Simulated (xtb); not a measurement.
F3S, charge -1, singlet, from a rough starting geometry (a state made from the parent by changing its charge); GFN2-xTB run with xtb.

Input for xtb:
```
$ xtb mol.xyz --gfn 2 --chrg -1 --opt vtight --json

# file mol.xyz
4

F      1.75180900    -0.55807236     0.10945645
S      0.26687596     0.39240015     0.09811809
F     -1.37556853     1.26702575    -0.01639744
F     -0.64345161    -1.02501721    -0.15530634
```

Output, abridged:

```
   ID    Z sym.   atoms
    1    9 F      1, 3, 4
    2   16 S      2

           -------------------------------------------------
          |                Calculation Setup                |
           -------------------------------------------------

           -------------------------------------------------
          |                 G F N 2 - x T B                 |
           -------------------------------------------------

          ...................................................
          :                      SETUP                      :
          :.................................................:
          :  # basis functions                  22          :
          :  # atomic orbitals                  21          :
          :  # shells                            9          :
          :  # electrons                        28          :
          :  max. iterations                   250          :
          :  Hamiltonian                  GFN2-xTB          :
          :  restarted?                      false          :
          :  GBSA solvation                  false          :
          :  PC potential                    false          :
          :  electronic temp.          300.0000000     K    :
          :  accuracy                    1.0000000          :
          :  -> integral cutoff          0.2500000E+02      :
          :  -> integral neglect         0.1000000E-07      :
          :  -> SCF convergence          0.1000000E-05 Eh   :
          :  -> wf. convergence          0.1000000E-03 e    :
          :  Broyden damping             0.4000000          :
          :  net charge                         -1          :
          :  unpaired electrons                  0          :
          ...................................................

 iter      E             dE          RMSdq      gap      omega  full diag
   1    -17.6892429 -0.176892E+02  0.106E+01    3.40       0.0  T
   2    -17.6996491 -0.104063E-01  0.451E+00    3.10       1.0  T
   3    -17.7007390 -0.108989E-02  0.133E+00    2.89       1.0  T
   4    -17.7008193 -0.802745E-04  0.242E-01    2.84       1.0  T
   5    -17.7008236 -0.433103E-05  0.761E-02    2.85       1.0  T
   6    -17.7008243 -0.686834E-06  0.278E-02    2.85       1.8  T
   7    -17.7008244 -0.622429E-07  0.637E-03    2.85       7.9  T
   8    -17.7008244 -0.290545E-07  0.192E-03    2.85      26.0  T
   9    -17.7008244 -0.536673E-09  0.467E-04    2.85     107.0  T
  10    -17.7008244 -0.567475E-10  0.154E-04    2.85     324.9  T

   *** convergence criteria satisfied after 10 iterations ***

         :::::::::::::::::::::::::::::::::::::::::::::::::::::
         ::                     SUMMARY                     ::
         :::::::::::::::::::::::::::::::::::::::::::::::::::::
         :: total energy             -17.697902741777 Eh    ::
         :: gradient norm              0.029870821080 Eh/a0 ::
         :: HOMO-LUMO gap              2.848166522441 eV    ::
         ::.................................................::
         :: SCC energy               -17.700824379409 Eh    ::
         :: -> isotropic ES            0.184100016504 Eh    ::
         :: -> anisotropic ES         -0.008546603722 Eh    ::
         :: -> anisotropic XC          0.000430790223 Eh    ::
         :: -> dispersion             -0.001697842911 Eh    ::
         :: repulsion energy           0.002921637632 Eh    ::
         :: add. restraining           0.000000000000 Eh    ::
         :: total charge              -1.000000000000 e     ::
         :::::::::::::::::::::::::::::::::::::::::::::::::::::

      -----------------------------------------------------------
     |                   =====================                   |
     |                        A N C O P T                        |
     |                   =====================                   |
     |               Approximate Normal Coordinate               |
[...]
 * total energy  :   -17.6979027 Eh     change       -0.1174172E-10 Eh
 * total energy  :   -17.6959382 Eh     change        0.1964508E-02 Eh
 * total energy  :   -17.6991732 Eh     change       -0.3234973E-02 Eh
 * total energy  :   -17.6994308 Eh     change       -0.2575431E-03 Eh
 * total energy  :   -17.6995799 Eh     change       -0.1491026E-03 Eh
 * total energy  :   -17.6995995 Eh     change       -0.1964203E-04 Eh
 * total energy  :   -17.6996022 Eh     change       -0.2741307E-05 Eh
 * total energy  :   -17.6996028 Eh     change       -0.6128491E-06 Eh
 * total energy  :   -17.6996029 Eh     change       -0.4283071E-07 Eh
   *** GEOMETRY OPTIMIZATION CONVERGED AFTER 9 ITERATIONS ***
         :: total energy             -17.699602891718 Eh    ::
[...]

           -------------------------------------------------
          |                Property Printout                |
           -------------------------------------------------

    * Orbital Energies and Occupations

         #    Occupation            Energy/Eh            Energy/eV
      -------------------------------------------------------------
         1        2.0000           -0.6053653             -16.4728
         2        2.0000           -0.5463116             -14.8659
         3        2.0000           -0.5386967             -14.6587
         4        2.0000           -0.4844657             -13.1830
         5        2.0000           -0.3293691              -8.9626
         6        2.0000           -0.3113936              -8.4735
         7        2.0000           -0.3064460              -8.3388
         8        2.0000           -0.2811626              -7.6508
         9        2.0000           -0.2516893              -6.8488
        10        2.0000           -0.2450616              -6.6685
        11        2.0000           -0.2427353              -6.6052
        12        2.0000           -0.2425151              -6.5992
        13        2.0000           -0.2275040              -6.1907
        14        2.0000           -0.1495389              -4.0692 (HOMO)
        15                         -0.0359373              -0.9779 (LUMO)
        16                          0.0496100               1.3500
        17                          0.2200870               5.9889
        18                          0.2372146               6.4549
        19                          0.2598261               7.0702
        20                          0.4047309              11.0133
        21                          0.7403203              20.1451
      -------------------------------------------------------------
                  HL-Gap            0.1136016 Eh            3.0913 eV
             Fermi-level           -0.0927381 Eh           -2.5235 eV

     #   Z          covCN         q      C6AA      α(0)
     1   9 F        0.765    -0.482    14.597     4.513
     2  16 S        2.315     0.240   131.627    19.310
     3   9 F        0.765    -0.482    14.597     4.513
     4   9 F        0.785    -0.277    12.065     4.103

 Mol. C6AA /au·bohr⁶  :        495.666008
 Mol. C8AA /au·bohr⁸  :      15525.801266
 Mol. α(0) /au        :         32.437994

Wiberg/Mayer (AO) data.
largest (>0.10) Wiberg bond orders for each atom

 ---------------------------------------------------------------------------
     #   Z sym  total        # sym  WBO       # sym  WBO       # sym  WBO
 ---------------------------------------------------------------------------
     1   9 F    0.839 --     2 S    0.761
     2  16 S    2.543 --     4 F    1.022     1 F    0.761     3 F    0.761
     3   9 F    0.839 --     2 S    0.761
     4   9 F    1.077 --     2 S    1.022
 ---------------------------------------------------------------------------

Topologies differ in total number of bonds
Writing topology from bond orders to xtbtopo.mol

molecular dipole:
                 x           y           z       tot (Debye)
 q only:        0.083       0.106       0.005
   full:       -0.025      -0.080      -0.024       0.221
molecular quadrupole (traceless):
                xx          xy          yy          xz          yz          zz
 q only:       -6.726       6.377       0.233      -0.667       0.001       6.493
  q+dip:       -7.665       6.650      -0.442      -0.896      -0.206       8.107
   full:       -7.171       6.713       0.139      -0.733      -0.033       7.031

optimized geometry written to: xtbopt.xyz

           -------------------------------------------------
          | TOTAL ENERGY              -17.699602891718 Eh   |
          | GRADIENT NORM               0.000043194598 Eh/α |
          | HOMO-LUMO GAP               3.091257897539 eV   |
           -------------------------------------------------

normal termination of xtb
```
